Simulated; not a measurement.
The numbers below are computed, except where a source is named.
All-electron atom: Sb4+ in [Kr] 4d10 5s1 (the NIST ground configuration). Code: a radial shooting solver on a logarithmic mesh with Libxc functionals. Model: scalar-relativistic Kohn-Sham, SCAN, spin-polarised, spherical densities, finite nucleus; open shells are filled with parallel spins first (spin-orbit coupling, left out, can overturn this in heavy ions); meta-GGA in the generalised Kohn-Sham scheme; Fermi nuclear charge, rms radius 4.6802 fm.

Radial electron density D(r) = 4 pi r^2 rho(r):

| r (bohr) | D(r) (e/bohr) | spin D(r) |
|---|---|---|
| 0.003417 | 12.90 | 0.00404 |
| 0.004521 | 19.38 | 0.00599 |
| 0.005981 | 28.07 | 0.00849 |
| 0.007851 | 38.45 | 0.0112 |
| 0.01039 | 50.02 | 0.0137 |
| 0.01374 | 60.13 | 0.0145 |
| 0.01804 | 65.56 | 0.0124 |
| 0.02387 | 64.65 | 0.00688 |
| 0.03158 | 59.37 | 0.00105 |
| 0.04146 | 57.36 | 0.00226 |
| 0.05485 | 65.67 | 0.0166 |
| 0.07258 | 80.23 | 0.0340 |
| 0.09603 | 83.78 | 0.0255 |
| 0.126 | 69.95 | -0.00906 |
| 0.1668 | 58.96 | -0.00640 |
| 0.2207 | 66.81 | 0.0566 |
| 0.2896 | 67.31 | 0.0518 |
| 0.3832 | 41.94 | -0.00226 |
| 0.5071 | 22.27 | 0.102 |
| 0.6656 | 24.03 | 0.128 |
| 0.8806 | 23.18 | -0.0661 |
| 1.165 | 12.79 | 0.134 |
| 1.542 | 4.661 | 0.695 |
| 2.024 | 1.446 | 0.694 |
| 2.677 | 0.3393 | 0.270 |
| 3.543 | 0.04189 | 0.0394 |
| 4.65 | 0.001974 | 0.00195 |

D(r) has 4 maxima, at r = 0.0199, 0.0879, 0.257, 0.756 bohr, and minima at 0.0389, 0.168, 0.549 bohr, inside which lie 1.99, 11.17, 28.97 electrons.

Cost: the calculation behind this took 0.41 s of wall time on one thread (processor not recorded).
